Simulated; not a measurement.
A geometry relaxed with B3LYP-D3(BJ)/def2-TZVP, charge 0, multiplicity 1:

```xyz
12

H     -0.4326     1.6248    -0.8286
H      0.3407    -1.9484    -0.3998
C     -0.7534     0.5789    -0.7648
H     -2.2443    -0.4386     0.2221
N     -1.8086     0.4762     0.2639
H      1.7318    -0.3482    -1.5609
H      1.7883    -0.8898     1.6716
H     -1.1910     0.3564    -1.7420
H     -1.3899     0.5453     1.1861
N      1.3738    -0.1568     1.1181
H      1.8383     0.7216     1.2916
Si     0.7468    -0.5213    -0.4534
```

Question: Write the SMILES of this molecule.

Answer: `NC[SiH2]N`
